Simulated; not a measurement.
Values are calculated unless marked as measured or tabulated.
Pr30+, 29 electrons, occupied as [Ar] 3d10 4s1. Level of theory: non-relativistic Kohn-Sham, LDA (Slater exchange, Perdew-Wang correlation), spin-unpolarised, spherical densities, point nucleus; relativity is left out, which matters for an element this heavy (a radial shooting solver on a logarithmic mesh with Libxc functionals).

Normalised radial functions P(r) = r R(r), r in bohr:

r,2p,3p,4s
0.001217,0.0068,0.0033,0.0869
0.001759,0.0140,0.0068,0.1215
0.002521,0.0281,0.0136,0.1662
0.003642,0.0568,0.0276,0.2240
0.005221,0.1114,0.0540,0.2903
0.007543,0.2172,0.1052,0.3594
0.01081,0.4057,0.1961,0.4083
0.01562,0.7367,0.3543,0.4013
0.02239,1.2455,0.5924,0.2871
0.03235,1.9572,0.9073,0.0168
0.04637,2.7091,1.1812,-0.3643
0.067,3.1911,1.1703,-0.6657
0.09603,2.9735,0.5574,-0.5177
0.1387,1.9896,-0.7084,0.2467
0.1989,0.8576,-1.8862,0.9708
0.2873,0.1916,-2.0200,0.5162
0.4118,0.0185,-1.1290,-0.9749
0.595,0.0005,-0.2859,-1.5906
0.8529,0.0000,-0.0267,-0.7588
1.232,0.0000,-0.0005,-0.1045
1.766,0.0000,0.0000,-0.0032

2p: eigenvalue -6927.7 eV, 0 radial nodes, <r> = 0.0933 bohr, 90 % of the charge inside 0.151 bohr. 3p: eigenvalue -2188.0 eV, 1 radial node at r = 0.115 bohr, <r> = 0.271 bohr, 90 % of the charge inside 0.404 bohr. 4s: eigenvalue -1110.6 eV, 3 radial nodes at r = 0.0329, 0.126, 0.328 bohr, <r> = 0.566 bohr, 90 % of the charge inside 0.798 bohr.

The run behind this took 0.07 s on one thread (processor not recorded).
